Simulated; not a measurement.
`CCN(C)C` + `C[N](C)[Hf]([OH])([Cl])[N](C)C` → `CC[O][Hf]([Cl])([N](C)C)[N](C)C` + `CNC`  (substitution at a C–N bond)

Gas-phase electronic energies from the program, PBE0-D4/def2-TZVP geometries. CCSD(T)/CBS is the MP2 limit (def2-TZVPP, def2-QZVPP) plus CCSD(T) − MP2 in def2-TZVPP, frozen cores. Functionals use def2-TZVPP. Elements past krypton have def2 core potentials. For Hf outer-core shells are correlated without core-valence functions, which leaves a few kJ/mol of doubt a bond. One conformer a species, not always the lowest.

`CCN(C)C`:

```xyz
16

C     1.113    1.357    0.969
C     0.249    0.113    0.924
N    -0.553    0.006   -0.279
C    -1.518   -1.060   -0.161
C     0.248   -0.160   -1.468
H     1.589    1.447    1.948
H     1.910    1.336    0.223
H     0.506    2.249    0.797
H    -0.443    0.132    1.772
H     0.883   -0.786    1.059
H    -1.049   -2.055   -0.051
H    -2.156   -0.890    0.709
H    -2.154   -1.085   -1.049
H     0.871   -1.074   -1.438
H     0.908    0.696   -1.614
H    -0.404   -0.227   -2.342
```

`C[N](C)[Hf]([OH])([Cl])[N](C)C`:

Z-matrix (Å, degrees):
```
Hf
O 1 1.932
N 1 2.025 2 111.4
C 1 2.947 2 134.5 3 -119.8
C 1 2.949 2 97.8 3 23.3
Cl 1 2.397 2 112.5 3 120.5
C 1 3.155 2 88.3 3 -115.5
C 1 3.172 2 119.3 3 -20.1
N 1 2.016 2 108.4 3 -116.4
H 2 0.953 1 150.6 3 -18.2
H 4 1.099 1 124.2 2 -74.6
H 4 1.100 1 125.8 2 86.8
H 4 1.098 1 73.1 2 -173.9
H 5 1.100 1 125.0 2 -42.3
H 5 1.098 1 72.9 2 57.0
H 5 1.099 1 125.2 2 155.5
H 7 1.099 1 123.9 2 110.4
H 7 1.099 1 122.2 2 -101.7
H 7 1.092 1 81.7 2 4.3
H 8 1.100 1 122.9 2 -2.9
H 8 1.100 1 123.2 2 144.6
H 8 1.092 1 82.3 2 -109.0
```

`CC[O][Hf]([Cl])([N](C)C)[N](C)C`:

Cartesian coordinates in Å:
```
C 2.411 1.295 2.031
C 1.138 2.106 1.929
O 0.333 1.684 0.870
Hf -0.280 0.718 -0.670
Cl -0.218 2.050 -2.665
N 0.859 -0.933 -0.983
C 2.242 -0.693 -1.322
C 0.545 -2.335 -0.905
N -2.143 0.044 -0.279
C -2.971 0.149 0.893
C -2.799 -0.622 -1.381
H 2.182 0.234 2.162
H 3.010 1.627 2.882
H 3.015 1.406 1.127
H 1.376 3.167 1.792
H 0.565 2.023 2.860
H 2.930 -1.111 -0.573
H 2.453 0.382 -1.392
H 2.503 -1.127 -2.298
H -0.505 -2.481 -0.645
H 0.732 -2.847 -1.861
H 1.152 -2.845 -0.141
H -3.896 0.705 0.687
H -2.439 0.667 1.693
H -3.264 -0.843 1.269
H -3.074 -1.656 -1.127
H -3.714 -0.097 -1.690
H -2.145 -0.668 -2.262
```

`CNC`:

```xyz
10

C    -0.713    0.940    0.263
N    -0.060   -0.291    0.645
C     0.598   -0.942   -0.464
H    -1.145    1.422    1.143
H    -1.533    0.718   -0.427
H    -0.048    1.664   -0.238
H     0.609   -0.110    1.382
H    -0.152   -1.265   -1.193
H     1.123   -1.834   -0.115
H     1.321   -0.301   -0.997
```

| species | r2SCAN energy (Eh) |
| --- | --- |
| `CCN(C)C` | -213.72927 |
| `C[N](C)[Hf]([OH])([Cl])[N](C)C` | -853.36438 |
| `CC[O][Hf]([Cl])([N](C)C)[N](C)C` | -931.95800 |
| `CNC` | -135.12872 |

(1) Work out ΔE.

Largest T1 diagnostic among the species: 0.014.

Answers

(1) ΔE = (-931.95800) + (-135.12872) − (-213.72927) − (-853.36438) = 0.00693 Eh = +4.3 kcal/mol. CCSD(T)/CBS gives +5.0 kcal/mol.

Leaving LDA and LC-ωPBE aside and taking each functional with its dispersion term where it has one, the values, not all of them listed here, spread over 1.9 kcal/mol, from BHLYP-D4 to PBE-QIDH. LDA lies +2.6 kcal/mol from PBE without D4. At CCSD(T), def2-SVP lies −2.8 kcal/mol from the extrapolated value and def2-TZVPP −1.0 kcal/mol.

Wall-clock times of runs on species here (10 to 28 atoms): BHLYP-D4/def2-TZVPP single point (4 runs), 1.7 to 9 s each on 2 to 11 threads, plus one NVIDIA H100 GPU for 2 of the runs; PBE0-D4/def2-TZVPP single point (4 runs), 1.8 to 9 s each on 2 to 11 threads, plus one NVIDIA H100 GPU for 2 of the runs; CCSD(T)/def2-SVP single point (4 runs), 1.4 to 24 s each on 2 to 11 threads, plus one NVIDIA H100 GPU for 2 of the runs; MP2/def2-QZVPP single point (4 runs), 6 to 12 s each on 2 to 11 threads, plus one NVIDIA H100 GPU for 3 of the runs; PBE0-D4/def2-TZVP relaxation (4 runs), 12 s to 2.3 min each on 2 to 11 threads, plus one NVIDIA H100 GPU for 3 of the runs; PBE0-D4/def2-TZVP vibrational analysis (2 runs), 67 s to 3.3 min each on 2 threads, plus one NVIDIA H100 GPU for one of the runs. The processor was AMD EPYC 7R13 (where recorded). Some hosts and some GPUs were shared, and the program was a development build.
